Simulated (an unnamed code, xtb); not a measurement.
One start relaxed at several levels (xtb for GFN2-xTB, else the unnamed code in def2-TZVP; the unnamed code runs restricted): C2H9ClSi2 (intended: SMILES [SiH3][SiH2]CCCl), force-field geometry of the drawing.

```xyz
14

Si    -0.2762     1.1426    -1.8070
Si     1.1277     0.3044    -0.2841
C      0.2063    -0.0881     1.3060
C     -0.8382    -1.1889     1.1211
Cl    -0.0708    -2.7779     0.8520
H     -1.2952     0.1366    -2.1406
H     -0.9289     2.3405    -1.2585
H      0.4748     1.5004    -3.0193
H      2.1685     1.3028     0.0012
H      1.7616    -0.9122    -0.8129
H      0.9383    -0.3900     2.0844
H     -0.2993     0.8404     1.6457
H     -1.4562    -1.2582     2.0409
H     -1.5124    -0.9525     0.2713
```
Charge 0, spin multiplicity 1.

Bonds are judged by distance (1.2 times the sum of covalent radii, 1.32 for bridging hydrogen, 1.5 where pieces are held stiffly; atoms across a flat four-ring of two O, N, S or halogen bridges, and doubly bridged s-block atoms, are not joined).

```csv
level,first stationary point,lowering from it (kcal/mol),final structure,point group,C–C bonds (Å),C–Cl bonds (Å),C–Si bonds (Å),lowest mode (cm⁻¹),"rough cost (core-s, shared machine)"
GFN2-xTB,minimum,0.0,same bonds,C1,1.512,1.785,1.918,44,-
PBE,minimum,0.0,same bonds,C1,1.520,1.809,1.908,35,600
PBE0,minimum,0.0,same bonds,C1,1.513,1.789,1.895,36,1000
```

GFN2-xTB: Another start of this set ends 0.23 kcal/mol lower at this level (same bonds; that end against this one: another conformation, C–C–Si–Si torsions 75° against 44°; C1).
PBE: Another start of this set ends 0.96 kcal/mol lower at this level (same bonds; that end against this one: another conformation, Cl–C–C–Si torsions 179° against 58°; C1).
PBE0: Another start of this set ends 0.84 kcal/mol lower at this level (same bonds; that end against this one: another conformation, Cl–C–C–Si torsions 179° against 58°; C1).
